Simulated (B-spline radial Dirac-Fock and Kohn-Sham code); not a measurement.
# Binding energies of Hs⁸⁷⁺

System: the Hs⁸⁷⁺ ion, configuration [Ar] 3d3 (predicted ground configuration); nuclear rms radius 5.9666 fm (A = 269).

Input file task.json (cfg lists n, l and occupation; rrms is the nuclear radius in fm):

```json
{"items": [{
  "Z": 108,
  "q": 87,
  "cfg": [[1, 0, 2], [2, 0, 2], [2, 1, 6], [3, 0, 2], [3, 1, 6], [3, 2, 3]],
  "A": 269,
  "rrms": 5.9666,
  "do": ["binding"]
}]}
```

Launch: `python xray_run.py task.json out`

Method: Dirac-Fock (average of configuration) total-energy differences with a finite nucleus, the Breit interaction including its frequency dependence, and self-energy and vacuum-polarisation corrections. Computed with a radial atomic solver. Correlation and solid-state effects are left out. Energies are counted from the vacuum level.

All terms are in eV, carry their sign (relaxation lowers the binding energy) and add up to the binding energy; ⟨r⟩ is the mean radius of the orbital in the initial state.

```
  subshell  −ε (Koopmans)  relaxation    Gaunt  retardation  self-energy  vacuum polarisation  binding energy  ⟨r⟩ (bohr)
    K (1s)       182547.6      -55.92  -946.74        91.24      -685.61               223.78        181174.4       0.011
   L1 (2s)        42877.8      -14.61  -127.01        10.48      -129.16                42.07         42659.6       0.043
L2 (2p1/2)        41900.6      -19.87  -204.88        13.19       -25.40                 9.27         41672.9       0.034
L3 (2p3/2)        32954.8      -12.78  -112.35        28.94       -12.61                -0.94         32845.1       0.046
   M1 (3s)        16422.1       -2.05   -32.04         3.37       -32.88                11.02         16369.6       0.110
M2 (3p1/2)        16008.8       -2.75   -49.75         3.38        -7.80                 2.82         15954.7       0.101
M3 (3p3/2)        13639.9       -1.67   -28.21         8.18        -4.47                -0.25         13613.5       0.121
 M4,5 (3d)        12892.7       -2.21   -16.56         3.12         0.36                -0.27         12877.1       0.108
```

For the deepest level, K (1s), the Breit terms make up -0.472 % of the binding energy, QED -0.255 % and orbital relaxation -0.031 %.

Going to the tabulated ground configuration of the next ion removes an electron from M4,5 (3d), computed at 12877.1 eV. NIST lists 13130 ± 250 eV as the ionisation energy of this species (theoretical), +252.89 eV from the computed value. Where a p, d or f shell is open in either ion the computed value averages over both j values and all terms, while the table refers to the lowest levels; that difference holds spin-orbit splitting (largest in heavy or highly charged ions), term energies where several electrons share open shells, and correlation, and it can reach 10 % or more.
